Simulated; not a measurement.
Results of a calculation; reference values are marked as such.
All-electron atom: V3+ in [Ne] 3s2 3p5 3d2 4f1 (not the ground configuration).

Code: a radial shooting solver on a logarithmic mesh with Libxc functionals. Model: scalar-relativistic Kohn-Sham, PBE, spin-polarised, spherical densities, finite nucleus; open shells are filled with parallel spins first; Fermi nuclear charge, rms radius 3.6002 fm.

Energy parts (eV):
total: -25702.871
kinetic: 25944.641
electron-nucleus: -60247.146
Hartree: 9788.953
exchange-correlation: -1189.320

Orbitals (lengths in bohr, moments of r in powers of bohr; <r^-3> diverges for s and p1/2; r(max) is where P^2 peaks; r(90%) holds 90 % of the orbital's charge):
orbital  occ.  eigenvalue (eV)   <r^-3>   <1/r>  r(90%)   r(max)
1s up       1        -5417.544        -   22.84   0.119  0.04349
1s down     1        -5417.142        -   22.84   0.119  0.04349
2s up       1        -654.4818        -   4.800   0.479   0.2555
2s down     1        -653.1929        -   4.805   0.478   0.2554
2p up       3        -555.1644    311.0   4.702   0.450   0.2080
2p down     3        -553.9377    311.5   4.707   0.449   0.2079
3s up       1        -118.6098        -   1.533    1.36   0.8092
3s down     1        -114.2974        -   1.526    1.37   0.8101
3p up       3         -91.6998    40.57   1.418    1.46   0.8275
3p down     2         -87.5028    40.00   1.409    1.48   0.8292
3d up       2         -50.2637    3.770   1.172    1.74   0.8150
3d down     0         -46.3968    3.693   1.157    1.78   0.8203
4s up       0         -33.6083        -  0.5711    3.42    2.138
4s down     0         -31.5841        -  0.5744    3.34    2.152
4p up       0         -27.0497    6.344  0.5018    3.89    2.382
4f up       1         -12.1016  0.03504  0.2729    6.13    3.801

The highest occupied level is 4f up at -12.102 eV. The configuration is held as typed, so some empty levels lie below it. The density falls to 0.001 e/bohr^3 at r = 4.50 bohr. Summed over all electrons, <r^2> = 30.70 bohr^2, which gives a Langevin (diamagnetic) susceptibility term of -24.3 x 10^-6 cm^3/mol. The electron density at the nucleus is 9951 e/bohr^3 (large components only). The spin density at the nucleus is -0.6244 e/bohr^3 (1s -0.4365, 2s -0.8065, 3s 0.6186). Spin moment in Bohr magnetons: 4.

Cost: the calculation behind this took 0.22 s of wall time on one thread (processor not recorded).
